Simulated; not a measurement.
The numbers below are computed, except where a source is named.
Tb9+, configuration [Kr] 4d10 4f6 5s2 5p2.

Level of theory: Dirac Kohn-Sham, PBE, spin-unpolarised, spherical densities, finite nucleus; open shells fill j = l - 1/2 first; Fermi nuclear charge, rms radius 5.06 fm (a radial shooting solver on a logarithmic mesh with Libxc functionals).

Energy parts (eV):
total: -318254.35
kinetic: 348103.91
electron-nucleus: -774819.99
Hartree: 115310.50
exchange-correlation: -6848.77

Orbitals (lengths in bohr, moments of r in powers of bohr):
[
 {"orbital": "1s1/2", "occ.": "2", "eigenvalue (eV)": "-51951.22", "<r^4>": "1.064e-06", "small-component weight": "5.88e-02"},
 {"orbital": "2s1/2", "occ.": "2", "eigenvalue (eV)": "-8737.733", "<r^4>": "0.0001676", "small-component weight": "1.30e-02"},
 {"orbital": "2p1/2", "occ.": "2", "eigenvalue (eV)": "-8311.704", "<r^4>": "0.0001034", "small-component weight": "1.31e-02"},
 {"orbital": "2p3/2", "occ.": "4", "eigenvalue (eV)": "-7565.168", "<r^4>": "0.0001370", "small-component weight": "1.21e-02"},
 {"orbital": "3s1/2", "occ.": "2", "eigenvalue (eV)": "-2060.271", "<r^4>": "0.006464", "small-component weight": "4.14e-03"},
 {"orbital": "3p1/2", "occ.": "2", "eigenvalue (eV)": "-1874.899", "<r^4>": "0.005857", "small-component weight": "4.08e-03"},
 {"orbital": "3p3/2", "occ.": "4", "eigenvalue (eV)": "-1720.781", "<r^4>": "0.007228", "small-component weight": "3.81e-03"},
 {"orbital": "3d3/2", "occ.": "4", "eigenvalue (eV)": "-1401.208", "<r^4>": "0.005192", "small-component weight": "3.69e-03"},
 {"orbital": "3d5/2", "occ.": "6", "eigenvalue (eV)": "-1367.595", "<r^4>": "0.005541", "small-component weight": "3.61e-03"},
 {"orbital": "4s1/2", "occ.": "2", "eigenvalue (eV)": "-530.6679", "<r^4>": "0.1549", "small-component weight": "1.34e-03"},
 {"orbital": "4p1/2", "occ.": "2", "eigenvalue (eV)": "-457.7439", "<r^4>": "0.1739", "small-component weight": "1.26e-03"},
 {"orbital": "4p3/2", "occ.": "4", "eigenvalue (eV)": "-422.8113", "<r^4>": "0.2128", "small-component weight": "1.16e-03"},
 {"orbital": "4d3/2", "occ.": "4", "eigenvalue (eV)": "-302.2710", "<r^4>": "0.2859", "small-component weight": "1.00e-03"},
 {"orbital": "4d5/2", "occ.": "6", "eigenvalue (eV)": "-295.8308", "<r^4>": "0.3041", "small-component weight": "9.78e-04"},
 {"orbital": "4f5/2", "occ.": "6", "eigenvalue (eV)": "-150.5785", "<r^4>": "0.7221", "small-component weight": "6.72e-04"},
 {"orbital": "4f7/2", "occ.": "0", "eigenvalue (eV)": "-149.5394", "<r^4>": "0.7433", "small-component weight": "6.64e-04"},
 {"orbital": "5s1/2", "occ.": "2", "eigenvalue (eV)": "-177.9939", "<r^4>": "3.350", "small-component weight": "3.67e-04"},
 {"orbital": "5p1/2", "occ.": "2", "eigenvalue (eV)": "-154.2082", "<r^4>": "4.393", "small-component weight": "3.26e-04"},
 {"orbital": "5p3/2", "occ.": "0", "eigenvalue (eV)": "-147.0787", "<r^4>": "5.183", "small-component weight": "3.06e-04"},
 {"orbital": "5d3/2", "occ.": "0", "eigenvalue (eV)": "-110.6941", "<r^4>": "9.508", "small-component weight": "2.36e-04"},
 {"orbital": "5d5/2", "occ.": "0", "eigenvalue (eV)": "-109.5357", "<r^4>": "9.917", "small-component weight": "2.33e-04"},
 {"orbital": "6s1/2", "occ.": "0", "eigenvalue (eV)": "-88.2993", "<r^4>": "37.92", "small-component weight": "1.51e-04"}
]

The highest occupied level is 4f5/2 at -150.58 eV. The electron density at the nucleus is 6.87e+05 e/bohr^3. The density falls to 0.001 e/bohr^3 at r = 2.49 bohr.

Run time: the calculation behind this took 0.17 s (wall time) on one thread (processor not recorded).
